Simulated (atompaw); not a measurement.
Pseudopotential generation for O (Z = 8): PAW (atompaw), PBE, scalar-relativistic.

atompaw 4.2.0.5 was run on this input:

```
O 8
GGA-PBE scalarrelativistic loggrid 1500 logderivrange -6 5 276
2 2 0 0 0 0
2 1 2.5
0 0 0
c
v
v
1
1.50 1.10 1.25 1.20
y
-0.9
n
y
2.8
n
bloechl sinc
2 0.5 troulliermartins
PWSCFOUT
UPFDX 0.0125d0 UPFXMIN -7.d0 UPFZMESH 8.d0
END
```

Command:

```bash
atompaw < O.input > O.log
```

The program printed (summary file):

```
Completed calculations for O (AE)

 Exchange-correlation type: GGA, Perdew-Burke-Ernzerhof

 Radial integration grid is logarithmic
 r0 =   9.4606701E-04 h =   7.5685361E-03   n =      1500 rmax =   8.0000000E+01

 Scalar relativistic calculation

 AEatom converged in  19 iterations
   nz     =   8.00
   delta  =       4.962178667784E-17

 All Electron Orbital energies:
  n  l      occupancy      energy
  1  0      2.0000000E+00 -4.0058595E+01
  2  0      2.0000000E+00 -3.5772986E+00
  2  1      2.5000000E+00 -2.4591125E+00

 Total energy
   Total                    :     -147.73450114549752

 ---
 Completed calculations for O (SC)

 Exchange-correlation type: GGA, Perdew-Burke-Ernzerhof

 Radial integration grid is logarithmic
 r0 =   9.4606701E-04 h =   7.5685361E-03   n =      1500 rmax =   8.0000000E+01

 Scalar relativistic calculation

 SCatom converged in   1 iterations
   nz     =   8.00
   delta  =       4.468592023295E-20

 Valence Electron Orbital energies:
  n  l      occupancy      energy
   2  0      2.0000000E+00 -3.5772986E+00
   2  1      2.5000000E+00 -2.4591125E+00

 Total energy
   Total                    :     -147.73450114558128
   Valence                  :      -38.88961295636244

 PAW parameters:
       lmax =            1
         rc =    1.5036989599073352
        irc =          975
   rc_shape =    1.1022892141817053
    rc_vloc =    1.2537735582579268
    rc_core =    1.2071788000752761
   Vloc: Norm-conserving Troullier-Martins with l= 2;e=   5.0000E-01
   Projector type: Bloechl + Gram-Schmidt ortho.
   Sinc^2 compensation charge shape zeroed at   1.1023E+00

 Number of basis functions     4
 No.   n  nodes  l      Energy         Cp coeff         Occ
  1    2    1    0   -0.3577299E+01 -0.7772104E+01  0.2000000E+01
  2  999    2    0   -0.9000000E+00 -0.9588002E+01  0.0000000E+00
  3    2    0    1   -0.2459112E+01  0.2954539E+01  0.2500000E+01
  4  999    1    1    0.2800000E+01  0.6423926E+01  0.0000000E+00

 Eigenvalues of overlap operator (in the basis of projectors):
    1        5.24063921E-02
    2        7.69781662E-01
    3        1.08334824E+00
    4        4.64620286E+00

 Orbital leakage outside PAW augmentation regions
   orb  is_core?  %out_of_sphere
   1 0    T           0.00
   2 0    F          15.35
   2 1    F          17.75

 Summary of PAW energies
   Total valence energy     :    -38.88963404935988
   Smooth energy            :     25.30959990768702
   One center               :    -64.19923395704690
   Smooth kinetic           :     16.83546571961332
   Vloc energy              :     -2.64649046922788
   Smooth exch-corr         :     -5.74866932864657
   One-center xc            :     -9.38915821118490
```

The run took about 0.7 s on one core of a shared server CPU.
